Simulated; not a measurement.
Reactions of H₃InS₃, SMILES `[SH][In]([SH])[SH]`.

Gas-phase electronic energies from the program, PBE0-D4/def2-TZVP geometries. CCSD(T)/CBS adds triple-zeta CCSD(T) − MP2 to the extrapolated MP2 energy (def2 sets, frozen cores). This one scheme is used for every species. DFT in def2-TZVPP. Elements past krypton have def2 core potentials. For Br, Ge, In, Sn outer-core shells are correlated without core-valence functions, which leaves a few kJ/mol of doubt a bond. Scalar relativity is left out up to krypton. Each species was taken in one conformer, which may not be the lowest.

| reaction | r2SCAN-D4 (eV) | B2PLYP (eV) |
| --- | --- | --- |
| `[SH][In]([SH])[SH]` + `CSBO` → `[OH][In]([SH])[SH]` + `CSBS` | 1.04 | 1.07 |
| `[SH][In]([SH])[SH]` + `CC(=N)S` → `[CH3][In]([SH])[SH]` + `N=C(S)S` | 1.22 | 1.23 |
| `[SH][In]([SH])[SH]` + `Cl[SiH2][GeH3]` → `[SH][In]([SH])[Cl]` + `S[SiH2][GeH3]` | 0.07 | 0.09 |
| `[SH][In]([SH])[SH]` + `C[O][Sn][S]C` → `C[O][In]([SH])[SH]` + `C[S][Sn][SH]` | 0.13 | 0.16 |
| `[SH][In]([SH])[SH]` + `[AlH2][Br]` → `[SH][In]([SH])[Br]` + `[AlH2][SH]` | 0.00 | 0.01 |
| `[SH][In]([SH])[SH]` + `C=C[Si](N)(O)O` → `[NH2][In]([SH])[SH]` + `C=C[Si](O)(O)S` | 0.88 | 0.89 |
| `[SH][In]([SH])[SH]` + `[F][Al]([F])[O][SiH3]` → `[F][In]([SH])[SH]` + `[F][Al]([SH])[O][SiH3]` | 0.93 | 0.99 |
| `[SH][In]([SH])[SH]` + `CS[SiH2]O` → `[CH3][In]([SH])[SH]` + `O[SiH2]SS` | 0.91 | 0.92 |
| `[SH][In]([SH])[SH]` + `OCN[SiH3]` → `[SH][InH][SH]` + `OCN[SiH2]S` | 0.10 | 0.19 |
| `[SH][In]([SH])[SH]` + `C[SiH](F)Cl` → `[F][In]([SH])[SH]` + `C[SiH](S)Cl` | 1.15 | 1.20 |

(1) Give the CCSD(T)/CBS values in the same order. (Best estimate.)

Largest T1 diagnostic: 0.016, for `C[O][Sn][S]C`.

## Answers

(1) Computed: 1.04, 1.24, 0.10, 0.14, 0.02, 0.86, 1.02, 0.91, 0.17, 1.19 eV.

Wall-clock times of runs on species here (4 to 13 atoms): PBE0-D4/def2-TZVPP single point (29 runs), 1.2 to 8.5 s each on 2 to 4 threads, plus one NVIDIA H100 GPU for 2 of the runs; PBE0-D4/def2-TZVP vibrational analysis (24 runs), 32 s to 4.4 min each on 2 to 4 threads. They ran on various AMD EPYC, Arm Neoverse and Intel Xeon processors (where recorded). Some hosts and some GPUs were shared with other jobs. The program was a development build.
